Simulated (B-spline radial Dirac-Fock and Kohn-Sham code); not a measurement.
## Magnetic form factor of the 4f shell of Ac³⁵⁺

System: actinium as Ac³⁵⁺ in the configuration [Kr] 4d10 4f8.

Method: Dirac-Fock densities. Computed with a radial atomic solver. ⟨j_K⟩ is the integral of the 4f radial density with the spherical Bessel function j_K(4πsr), s = sin θ/λ.

Hund's rules give S = 3, L = 3, J = 6 for 4f8, so g = 1.500, and the dipole approximation is F = ⟨j0⟩ + C₂⟨j2⟩ with C₂ = (2 − g)/g = 0.333.

```tsv
s (Å⁻¹)	⟨j0⟩	⟨j2⟩	⟨j4⟩	⟨j6⟩	F (dipole)
0	1.0000	0.0000	0.0000	0.0000	1.0000
0.05	0.9976	0.0010	0.0000	0.0000	0.9979
0.1	0.9904	0.0038	0.0000	0.0000	0.9917
0.15	0.9786	0.0085	0.0000	0.0000	0.9815
0.2	0.9623	0.0149	0.0001	0.0000	0.9673
0.25	0.9418	0.0230	0.0002	0.0000	0.9494
0.3	0.9172	0.0325	0.0004	0.0000	0.9280
0.35	0.8890	0.0433	0.0008	0.0000	0.9034
0.4	0.8574	0.0552	0.0013	0.0000	0.8758
0.45	0.8230	0.0680	0.0021	0.0000	0.8456
0.5	0.7861	0.0813	0.0031	0.0001	0.8132
0.6	0.7066	0.1090	0.0059	0.0002	0.7429
0.7	0.6224	0.1365	0.0101	0.0005	0.6679
0.8	0.5369	0.1622	0.0158	0.0010	0.5910
0.9	0.4532	0.1846	0.0229	0.0018	0.5147
1	0.3736	0.2029	0.0313	0.0030	0.4412
1.1	0.3000	0.2164	0.0407	0.0047	0.3722
1.2	0.2338	0.2249	0.0508	0.0070	0.3088
1.4	0.1258	0.2276	0.0714	0.0133	0.2017
1.6	0.0500	0.2144	0.0900	0.0217	0.1214
```

Radial moments of the shell: ⟨r²⟩ = 0.1302, ⟨r⁴⟩ = 0.02762, ⟨r⁶⟩ = 0.008724 in powers of bohr.
